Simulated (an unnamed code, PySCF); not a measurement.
System: BeCl2, charge 0, multiplicity 3. 
Geometry from a B3LYP-D3(BJ)/def2-TZVP (unnamed code) optimisation:
```
Be
Cl 1 1.9937
Cl 1 1.9937 2 83.77
```
Charge 0, spin multiplicity 3.

Dipole moments at this geometry, in debye (magnitudes).

| level | program | dipole (D) |
|---|---|---|
| HF/def2-TZVPD | PySCF | 0.50 |
| BLYP/def2-TZVPD | unnamed code | 0.54 |
| TPSS/def2-TZVPD | PySCF | 0.61 |
| B97M-V/def2-TZVPD | unnamed code | 0.50 |
| B3LYP/def2-TZVPD | PySCF | 0.51 |
| BHLYP/def2-TZVPD | unnamed code | 0.46 |
| r2SCAN0/def2-TZVPD | unnamed code | 0.53 |
| PW6B95/def2-TZVPD | PySCF | 0.50 |
| M06-2X/def2-TZVPD | PySCF | 0.47 |
| MN15/def2-TZVPD | PySCF | 0.34 |
| HSE06/def2-TZVPD | unnamed code | 0.57 |
| wB97X-V/def2-TZVPD | unnamed code | 0.60 |
| CCSD(T)/def2-SVPD | unnamed code | 0.58 |
